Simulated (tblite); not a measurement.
A geometry optimisation, step by step.

Compound: C5H10B2Cl2.
SMILES with atom numbers: `[Cl:1][B:2]([Cl:3])[C@@H:4]1[BH:5][CH2:6][CH2:7][CH2:8][CH2:9]1` (hydrogens: H10 on C4; H11 on B5; H12, H13 on C6; H14, H15 on C7; H16, H17 on C8; H18, H19 on C9)

Computed with GFN2-xTB (tblite), gas phase: L-BFGS steps from a force-field or distance-geometry start until the largest atomic force falls under 0.01 eV/Å. 4 of its 84 geometries are shown.

Step 0: E = -745.5056 eV, largest atomic force 2.866 eV/Å
```
atom  x, y, z in Å  |  force x, y, z in eV/Å
Cl1     2.021    0.795    2.310    0.426  -1.349  -1.126
B2      2.348   -0.212    0.787    0.965   2.675  -0.354
Cl3     4.039    0.044    0.053   -1.388  -0.542   0.997
C4      1.166   -0.332   -0.271    1.017  -0.434   0.335
B5      0.543    1.101   -0.511    0.289   0.602  -1.056
C6     -1.029    1.370   -0.506    1.118   0.759  -0.027
C7     -1.763    0.066   -0.407   -0.130  -0.728   0.036
C8     -1.109   -0.706    0.741   -0.553  -0.834  -0.071
C9      0.134   -1.353    0.131   -1.378  -1.328  -0.341
H10     1.585   -0.673   -1.240    0.061   0.326   0.365
H11     1.279    1.896   -1.008   -0.270  -0.086   0.425
H12    -1.267    1.886   -1.460   -0.166   0.115   0.813
H13    -1.226    2.007    0.393   -0.213  -0.176  -0.949
H14    -2.847    0.167   -0.287    0.179   0.080  -0.019
H15    -1.531   -0.514   -1.323   -0.705   0.408   0.260
H16    -1.784   -1.520    1.095    0.409   0.644   0.010
H17    -0.849   -0.014    1.550   -0.116  -0.411  -0.035
H18    -0.229   -1.832   -0.818    0.349  -0.048   0.793
H19     0.508   -2.168    0.765    0.107   0.328  -0.055
```

Step 28: E = -746.5754 eV, largest atomic force 0.105 eV/Å
```
atom  x, y, z in Å  |  force x, y, z in eV/Å
Cl1     1.958    0.357    2.367   -0.004  -0.038   0.058
B2      2.351    0.014    0.728   -0.069   0.024  -0.023
Cl3     4.017    0.046    0.283   -0.025   0.031  -0.013
C4      1.204   -0.277   -0.329    0.024  -0.017   0.003
B5      0.566    1.113   -0.760    0.044  -0.048  -0.015
C6     -0.974    1.357   -0.617    0.049   0.067   0.007
C7     -1.814    0.106   -0.358    0.023  -0.003  -0.009
C8     -1.129   -0.775    0.680    0.037  -0.042  -0.014
C9      0.183   -1.349    0.146    0.042   0.015  -0.010
H10     1.687   -0.648   -1.242    0.017  -0.011   0.046
H11     1.276    1.962   -1.153   -0.064  -0.059  -0.006
H12    -1.375    1.919   -1.462   -0.061  -0.012  -0.028
H13    -1.088    2.026    0.243    0.006   0.065   0.046
H14    -2.812    0.381   -0.011   -0.016   0.022   0.015
H15    -1.934   -0.449   -1.290    0.019  -0.058  -0.014
H16    -1.778   -1.608    0.957   -0.038   0.000  -0.021
H17    -0.947   -0.191    1.585    0.084  -0.001  -0.046
H18    -0.035   -2.007   -0.700   -0.060   0.073   0.046
H19     0.633   -1.968    0.925   -0.007  -0.009  -0.024
```

Step 55: E = -746.6353 eV, largest atomic force 0.053 eV/Å
```
atom  x, y, z in Å  |  force x, y, z in eV/Å
Cl1     1.823   -0.099    2.498   -0.010   0.012  -0.013
B2      2.232    0.064    0.834   -0.014  -0.029  -0.006
Cl3     3.815    0.651    0.472   -0.020   0.034  -0.022
C4      1.224   -0.319   -0.329   -0.020   0.002  -0.020
B5      0.586    1.013   -0.917    0.018   0.034  -0.007
C6     -0.928    1.337   -0.666    0.044   0.023  -0.004
C7     -1.808    0.146   -0.281    0.041  -0.007   0.026
C8     -1.071   -0.745    0.712    0.020  -0.049   0.006
C9      0.162   -1.370    0.065    0.002  -0.030   0.002
H10     1.838   -0.730   -1.138    0.008  -0.010  -0.006
H11     1.275    1.776   -1.481   -0.017  -0.025   0.020
H12    -1.393    1.894   -1.482    0.013   0.007  -0.014
H13    -0.913    2.030    0.185   -0.007   0.051  -0.005
H14    -2.748    0.494    0.152   -0.005  -0.001   0.006
H15    -2.051   -0.433   -1.175    0.006   0.007  -0.001
H16    -1.732   -1.539    1.061   -0.022  -0.014   0.005
H17    -0.767   -0.153    1.576   -0.030  -0.032  -0.001
H18    -0.150   -1.903   -0.836    0.000   0.021   0.005
H19     0.598   -2.106    0.743   -0.008   0.005   0.030
```

Step 83: E = -746.6425 eV, largest atomic force 0.009 eV/Å
```
atom  x, y, z in Å  |  force x, y, z in eV/Å
Cl1     1.830   -0.142    2.493    0.002  -0.002  -0.001
B2      2.211    0.078    0.831   -0.005   0.002   0.007
Cl3     3.733    0.807    0.461   -0.001   0.000   0.001
C4      1.220   -0.343   -0.332    0.001   0.005  -0.003
B5      0.601    0.995   -0.926    0.002   0.006   0.002
C6     -0.903    1.345   -0.661    0.005  -0.001  -0.001
C7     -1.795    0.165   -0.262    0.002   0.003  -0.006
C8     -1.075   -0.762    0.711    0.000   0.004  -0.002
C9      0.156   -1.389    0.062    0.003   0.001   0.000
H10     1.848   -0.764   -1.126   -0.003  -0.002  -0.008
H11     1.298    1.741   -1.501   -0.007  -0.004  -0.002
H12    -1.363    1.889   -1.490   -0.001  -0.002   0.006
H13    -0.884    2.061    0.171    0.004  -0.005   0.001
H14    -2.722    0.528    0.188    0.002  -0.004  -0.002
H15    -2.064   -0.400   -1.157    0.001   0.004  -0.005
H16    -1.754   -1.556    1.029    0.002   0.000   0.002
H17    -0.777   -0.202    1.598   -0.002   0.000   0.005
H18    -0.158   -1.918   -0.840   -0.005  -0.004   0.001
H19     0.588   -2.125    0.743    0.001  -0.002   0.007
```

Problem. Summarise the path.

Solution. The energy falls by 26.22 kcal/mol from step 0 to step 83; nine tenths of that is first reached at step 16. It falls at every step. The largest force goes from 2.866 to 0.009 eV/Å. Among the bonds Cl1–B2 changes most, from 1.856 to 1.720 Å; the atoms move by 0.427 Å rms after alignment.

Problem. Follow the three bonds and two angles with the largest change from start to end.

Solution. 
```tsv
step	E above end (kcal/mol)	largest force (eV/Å)	Cl1–B2 (Å)	B2–Cl3 (Å)	C4–C9 (Å)	H12–C6–H13 (°)	B5–C6–H12 (°)
0	26.22	2.866	1.856	1.862	1.506	112.8	106.7
4	7.69	0.499	1.705	1.701	1.542	105.2	109.5
7	5.72	0.456	1.726	1.740	1.549	103.5	109.4
11	3.85	0.403	1.717	1.722	1.567	106.4	110.2
14	2.82	0.207	1.720	1.720	1.549	105.0	113.4
18	2.17	0.193	1.721	1.730	1.553	103.8	113.7
22	1.84	0.108	1.720	1.721	1.551	105.2	112.8
25	1.69	0.116	1.722	1.729	1.552	105.5	112.4
29	1.50	0.111	1.719	1.722	1.554	104.5	111.6
32	1.35	0.098	1.722	1.724	1.551	104.6	111.6
36	1.17	0.115	1.721	1.726	1.552	105.0	111.7
40	0.96	0.095	1.719	1.726	1.549	105.0	112.1
43	0.80	0.148	1.719	1.728	1.548	104.6	112.5
47	0.44	0.128	1.718	1.724	1.547	103.9	113.4
51	0.24	0.063	1.722	1.729	1.546	105.2	113.2
54	0.18	0.056	1.722	1.727	1.545	105.4	113.3
58	0.11	0.047	1.719	1.727	1.544	104.7	113.2
61	0.07	0.057	1.721	1.725	1.545	105.0	113.0
65	0.03	0.030	1.719	1.726	1.543	104.9	112.8
69	0.02	0.019	1.720	1.726	1.544	104.9	112.6
72	0.01	0.017	1.721	1.726	1.544	105.0	112.8
76	0.01	0.017	1.720	1.728	1.544	104.9	112.8
79	0.00	0.013	1.720	1.727	1.544	104.9	112.8
83	0.00	0.009	1.720	1.727	1.543	104.9	112.7
```

What follows is the cost of the whole relaxation. The run took 1.4 s wall on Arm Neoverse N1, one thread, shared host with 64 logical CPUs at a one-minute load of 61.
